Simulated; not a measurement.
## H-ended zinc-blende III-V and SiC nanodots of 26 non-hydrogen atoms: computed trends

11 gas-phase species were relaxed and their properties computed with PBE0-D3(BJ)/def2-SVP // PBE-D3(BJ)/def2-SVP. The level after // gave the geometry.

Orbital energies are measured against the vacuum level. In the def2 sets, atoms beyond Kr (here In and Sb) carry core potentials.

A: As13Ga13H30 nanodot (56 atoms, charge 0, multiplicity 1)
B: Ga13P13H30 nanodot (56 atoms, charge 0, multiplicity 1)
C: In13P13H30 nanodot (56 atoms, charge 0, multiplicity 1)
D: As13In13H30 nanodot (56 atoms, charge 0, multiplicity 1)
E: Al13As13H30 nanodot (56 atoms, charge 0, multiplicity 1)
F: Ga13Sb13H30 nanodot (56 atoms, charge 0, multiplicity 1)
G: B13P13H30 nanodot (56 atoms, charge 0, multiplicity 1)
H: Al13N13H30 nanodot (56 atoms, charge 0, multiplicity 1)
I: Ga13N13H30 nanodot (56 atoms, charge 0, multiplicity 1)
J: B13N13H30 nanodot (56 atoms, charge 0, multiplicity 1)
K: C13Si13H30 nanodot (56 atoms, charge 0, multiplicity 1)

```csv
species,HOMO (eV),LUMO (eV),HOMO–LUMO gap (eV),dipole moment (D)
A,-6.81,-1.60,5.21,8.94
B,-6.94,-1.36,5.58,9.72
C,-6.74,-1.80,4.93,8.88
D,-6.63,-2.12,4.51,8.11
E,-7.13,-1.77,5.36,10.05
F,-6.62,-2.02,4.60,7.39
G,-6.92,-0.85,6.07,9.18
H,-7.17,-0.64,6.54,11.71
I,-7.09,-0.57,6.52,11.01
J,-6.76,-0.20,6.56,11.78
K,-7.29,-0.31,6.98,2.14
```

The HOMO runs from -7.29 eV (K) to -6.62 eV (F), a spread of 0.67 eV. The LUMO runs from -2.12 eV (D) to -0.20 eV (J), a spread of 1.92 eV. The HOMO–LUMO gap runs from 4.51 eV (D) to 6.98 eV (K), a spread of 2.47 eV. The dipole moment runs from 2.14 D (K) to 11.78 D (J), a spread of 9.64 D. The vertical ionisation energy (Delta-SCF) plus ε(HOMO) averages 1.14 eV over those dots for which it was obtained (not all 11), a measure of how far orbital energies of this functional are from removal energies.

PBE-D3(BJ)/def2-SVP minus the first level at the same geometries, species by species (eV):

```csv
species,HOMO–LUMO gap,vertical ionisation energy (Delta-SCF)
A,-1.65,–
B,-1.70,–
C,-1.65,-0.56
D,-1.59,–
E,-1.64,–
F,-1.52,–
G,-1.83,-0.52
H,-2.09,-0.78
I,-2.09,–
J,-2.25,-0.76
K,-1.91,-0.64
```

The mean shift of the HOMO–LUMO gap is -1.81 eV. The mean shift of the vertical ionisation energy (Delta-SCF) is -0.65 eV. Orbital gaps move far more with the share of exact exchange than differences of total energies do.

Limits: lone species in the gas phase, one start for each with no search for lower structures at the DFT level, no frequency check at the DFT level, no zero-point, thermal or spin–orbit terms unless named. Members left out of the table because their bonds changed, their electronic state was unstable or doubtful, or their runs didn't finish: 1.

Codes: unnamed code.
